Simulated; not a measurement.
The numbers below are computed, except where a source is named.
Fl, configuration [Rn] 5f14 6d10 7p4 (a chosen configuration; the ground configuration is not known). Code: a radial shooting solver on a logarithmic mesh with Libxc functionals. Model: scalar-relativistic Kohn-Sham, PBE, spin-polarised, spherical densities, finite nucleus; open shells are filled with parallel spins first (spin-orbit coupling, left out, can overturn this in heavy ions); Fermi nuclear charge, rms radius 6.1 fm (estimated from 0.836 A^(1/3) + 0.57 fm).

X-ray form factor f0, the Fourier transform of the density (f0(0) = 114):

| sin(theta)/lambda (1/angstrom) | f0 (electrons) |
|---|---|
| 0.05 | 112.260 |
| 0.1 | 107.997 |
| 0.15 | 102.797 |
| 0.2 | 97.495 |
| 0.25 | 92.317 |
| 0.3 | 87.326 |
| 0.4 | 78.146 |
| 0.5 | 70.280 |
| 0.6 | 63.682 |
| 0.8 | 53.340 |
| 1 | 45.609 |
| 1.25 | 38.501 |
| 1.5 | 33.303 |
| 2 | 25.570 |

Cost: the run behind this took 0.36 s on one thread of Arm Neoverse V2. The host was shared with other jobs.
